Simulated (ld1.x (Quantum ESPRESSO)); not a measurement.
**Configuration tests for chromium (Cr) (ultrasoft)**

```
Element                 : Cr
Generator               : ld1.x (Quantum ESPRESSO) 7.5
Type                    : ultrasoft
Functional              : PBE
Relativity              : scalar-relativistic
Frozen core             : [Ar]
Valence charge          : 6
Reference configuration : 3d6 4s0 4p0
Partial waves           : 4s (bound, empty): rcut 1.95, rcutus 2.35 bohr; 4s channel at 0.35 Ry: rcut 1.95, rcutus 2.35 bohr; 4p (bound, empty): rcut 3.55, rcutus 4.30 bohr; 4p channel at 5.05 Ry: rcut 3.55, rcutus 4.30 bohr; 3d (bound): rcut 1.30, rcutus 1.55 bohr; 3d channel at 1.75 Ry: rcut 1.30, rcutus 1.55 bohr
Local potential         : all-electron potential smoothed inside 3.70 bohr (lloc = -2)
Core correction         : Bessel-smoothed model core inside 1.40 bohr
Augmentation charge     : built from norm-conserving waves at rcut, not smoothed further
```

Energies are relative to the spin-unpolarised reference configuration 3d6 4s0 4p0; without spin polarisation the order of configurations can differ from experiment. Not all tests gave a result: 3 of 7 tests not solved or not reliable. Left out of the table: 3d5 4s1 4p0 (solver errors, printed error -265 eV); 3d4 4s2 4p0 (solver errors, printed error -238 eV); 3d5 4s0.5 4p0 (solver errors, printed error -260 eV).

Its overlap operator is not positive definite in a basis up to 400 Ry (lowest eigenvalue s -0.08), so the file is unfit for use: the generalised eigenproblem breaks down once the basis is large enough, and its test numbers describe a broken file.

| valence configuration | charge | ΔE all-electron (eV) | error AE − PS (meV) |
| --- | --- | --- | --- |
| 3d5 4s0 4p0 | +1 | 5.169 | -9.6 |
| 3d4 4s0 4p0 | +2 | 21.222 | -219 |
| 3d2 4s0 4p0 | +4 | 100.331 | -3630 |
| 3d5 4s0 4p1 | 0 | 1.389 | -44 |

Levels in the configuration 3d2 4s0 4p0:

```json
{"level": "3d", "all-electron (eV)": "-57.999", "pseudo (eV)": "-61.415"}
```

These tests converged, but a pseudo level misses the all-electron one widely, so the file describes the atom poorly there or has found another state: 3d2 4s0 4p0: empty 4p by 5.2 eV.

Note: ghost state, extra bound levels that the all-electron valence spectrum of the same l lacks: p at -590.1 eV (s not tested). A true bound ghost makes a file unfit for plane-wave use.

The run behind this took 2.1 s of wall time on one thread (processor not recorded).
